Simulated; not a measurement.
Gas-phase electronic energies from the program, PBE0-D4/def2-TZVP geometries. CCSD(T)/CBS adds triple-zeta CCSD(T) − MP2 to the extrapolated MP2 energy (def2 sets, frozen cores). This one scheme is used for every species. DFT in def2-TZVPP. Elements past krypton have def2 core potentials. For Ga, I outer-core shells are correlated without core-valence functions, which leaves a few kJ/mol of doubt a bond. Scalar relativity is left out up to krypton. Each species was taken in one conformer, which may not be the lowest.

`F[CH2][GaH][I]` + H₂ → `[GaH2][I]` + fluoromethane  (hydrogenolysis of a Ga–C bond)

```csv
species,B97M-V energy (Eh)
`F[CH2][GaH][I]`,-2361.98738
H₂,-1.17250
`[GaH2][I]`,-2223.41749
`CF`,-139.76314
```

Question: Work out ΔE.

Answer: ΔE = (-2223.41749) + (-139.76314) − (-2361.98738) − (-1.17250) = -0.02075 Eh = -54.5 kJ/mol. CCSD(T)/CBS gives -40.1 kJ/mol.

Question: What do rigid-rotor, harmonic-oscillator terms from PBE0-D4/def2-TZVP frequencies (298.15 K, 1 bar) make of the CCSD(T)/CBS value? (Estimate.)

Answer: the program gave: ΔZPE = +17.1 kJ/mol, ΔH = -28.0 kJ/mol, ΔS = 19 J/(mol·K), ΔG = -33.7 kJ/mol.

Largest T1 diagnostic among the species: 0.011.

At CCSD(T), def2-SVP lies −14.6 kJ/mol from the extrapolated value and def2-TZVPP −4.0 kJ/mol. In def2-TZVPP, CCSD(T) changes the Hartree–Fock value by +29.4 kJ/mol (the triples alone add +5.2 kJ/mol) and MP2 changes it by +34.2 kJ/mol.

Wall-clock times of runs on species here (2 to 7 atoms): PBE0-D4/def2-TZVPP single point (4 runs), 0.05 to 2.6 s each; B97M-V/def2-TZVPP single point (4 runs), 0.15 to 7.5 s each; CCSD(T)/def2-TZVPP single point (4 runs), 0.1 s to 2.1 min each; PBE0-D4/def2-TZVP vibrational analysis (4 runs), 0.15 to 93 s each. They ran on 2 to 4 threads of Arm Neoverse V1 (where recorded). Some hosts were shared with other jobs. The program was a development build.
